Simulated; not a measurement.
A set of 12 reactions (redistribution), with CCSD(T)/CBS values in kJ/mol:

```tsv
reaction	ΔE
`[OH][Ta]([OH])([OH])([F])[F]` + `[F][Mg][Br]` → `[OH][Ta]([OH])([F])([F])[F]` + `[OH][Mg][Br]`	29.1
`ClC(Cl)[CH2][GaH2]` + `C[SiH2]S[SiH3]` → `C[SiH2][S][GaH2]` + `[SiH3]CC(Cl)Cl`	-44.2
`C[O][Ga]([OH])[F]` + `C[N](C)[In]([Cl])[Cl]` → `C[N](C)[Ga]([OH])[F]` + `C[O][In]([Cl])[Cl]`	0.8
`C[O][Ga]([OH])[F]` + `[NH2][Al]([Br])[Br]` → `C[O][Ga]([OH])[Br]` + `[NH2][Al]([F])[Br]`	-70.5
`[OH][Ta]([OH])([OH])([F])[F]` + `[OH][Al-]1([OH])[O]C(C(F)(F)F)=CC(C(F)(F)F)=[O+]1` → `[OH][Ta]([OH])([OH])([OH])[F]` + `[OH][Al-]1([F])[O]C(C(F)(F)F)=CC(C(F)(F)F)=[O+]1`	-14.5
`ClC(Cl)[CH2][GaH2]` + `BC([SiH3])[SiH2]F` → `B[CH]([GaH2])[SiH2]F` + `[SiH3]CC(Cl)Cl`	-14.0
`C[O][Ga]([OH])[F]` + `COBS` → `C[O][Ga]([F])[SH]` + `COBO`	-99.7
`C[O][Ga]([OH])[F]` + `C[O][Y]([CH3])[OH]` → `C[O][Ga]([CH3])[F]` + `C[O][Y]([OH])[OH]`	-148.9
`C[O][Ga]([OH])[F]` + `[CH2]1[SiH2][GeH2]1` → `C[O][GaH][OH]` + `F[SiH]1[CH2][GeH2]1`	-49.0
`C[SiH](C)[SiH3]` + `[CH3][GaH2]` → `[SiH3][GaH2]` + `C[SiH](C)C`	-26.2
`[OH][Ta]([OH])([OH])([F])[F]` + `CBBOC` → `C[O][Ta]([OH])([OH])([F])[F]` + `CBBO`	-12.9
`CO[SiH2]Br` + `C[O][Zn][O][SiH3]` → `[SiH3]O[SiH2]Br` + `C[O][Zn][O]C`	18.6
```

Isolated molecules relaxed with PBE0-D4/def2-TZVP; ΔE leaves out vibrations. CCSD(T)/CBS adds triple-zeta CCSD(T) − MP2 to the extrapolated MP2 energy (def2 sets, frozen cores). DFT in def2-TZVPP. B3LYP here is the variant with VWN-RPA as its local correlation; programs differ in this. Elements past krypton have def2 core potentials. For Br, Ga, Ge, In, Mg, Ta, Y outer-core shells are correlated without core-valence functions, which leaves a few kJ/mol of doubt a bond. Scalar relativity is left out up to krypton. Each species was taken in one conformer, which may not be the lowest. Close contacts that the SMILES don't draw, and that count in the energies: Ga···Cl 2.80 Å in `ClC(Cl)[CH2][GaH2]`.

**Question.** Give the mean, mean absolute and largest difference (level minus CCSD(T)/CBS, kJ/mol) for: PBE0-D4, B3LYP-D4, ωB97X-V, ωB97M-V, PBE, r2SCAN, B3LYP, HF/def2-TZVPP, MP2/def2-TZVPP, CCSD/def2-TZVPP, HF/def2-QZVPP, MP2/def2-QZVPP, MP2/CBS(def2), CCSD/CBS(def2). (Estimate.)

**Answer.** The calculation gave: 
```json
{"level": "PBE0-D4", "mean": "0.3", "mean absolute": "2.1", "largest": "5.2"}
{"level": "B3LYP-D4", "mean": "-1.7", "mean absolute": "2.6", "largest": "5.3"}
{"level": "ωB97X-V", "mean": "0.9", "mean absolute": "2.1", "largest": "5.5"}
{"level": "ωB97M-V", "mean": "-0.2", "mean absolute": "2.6", "largest": "5.2"}
{"level": "PBE", "mean": "0.4", "mean absolute": "2.8", "largest": "7.6"}
{"level": "r2SCAN", "mean": "0.0", "mean absolute": "2.5", "largest": "6.2"}
{"level": "B3LYP", "mean": "-2.2", "mean absolute": "3.0", "largest": "-5.8"}
{"level": "HF/def2-TZVPP", "mean": "-2.0", "mean absolute": "5.5", "largest": "-13.6"}
{"level": "MP2/def2-TZVPP", "mean": "2.5", "mean absolute": "3.2", "largest": "8.2"}
{"level": "CCSD/def2-TZVPP", "mean": "1.3", "mean absolute": "2.7", "largest": "8.5"}
{"level": "HF/def2-QZVPP", "mean": "-2.0", "mean absolute": "5.2", "largest": "-13.8"}
{"level": "MP2/def2-QZVPP", "mean": "1.3", "mean absolute": "1.9", "largest": "4.4"}
{"level": "MP2/CBS(def2)", "mean": "0.4", "mean absolute": "1.6", "largest": "-4.2"}
{"level": "CCSD/CBS(def2)", "mean": "-0.8", "mean absolute": "0.9", "largest": "-1.8"}
```

The largest T1 diagnostic in the set is 0.018, for `[OH][Ta]([OH])([F])([F])[F]` (customary mark 0.02).

CCSD(T)/CBS is a level of theory with its own doubt, and the functionals carry their triple-zeta basis error, so these figures describe this set and don't rank the functionals.

Wall times of runs on species here (3 to 19 atoms): PBE0-D4/def2-TZVPP single point (40 runs), 1.2 to 13 s each on 2 to 11 threads, plus one NVIDIA H100 GPU for 6 of the runs; wB97X-V/def2-TZVPP single point (40 runs), 2.8 to 28 s each on 2 to 11 threads, plus one NVIDIA H100 GPU for 6 of the runs; wB97M-V/def2-TZVPP single point (40 runs), 3.7 to 28 s each on 2 to 11 threads, plus one NVIDIA H100 GPU for 6 of the runs; MP2/def2-QZVPP single point (36 runs), 2.6 to 48 s each on 2 to 11 threads, plus one NVIDIA H100 GPU for 11 of the runs; PBE0-D4/def2-TZVP relaxation (40 runs), 7.5 s to 2 min each on 2 to 11 threads, plus one NVIDIA H100 GPU for 13 of the runs; PBE0-D4/def2-TZVP vibrational analysis (32 runs), 41 s to 9.2 min each on 2 to 4 threads, plus one NVIDIA H100 GPU for 8 of the runs. They ran on various AMD EPYC, Arm Neoverse and Intel Xeon processors (where recorded). Some hosts and some GPUs were shared, and the program was a development build.
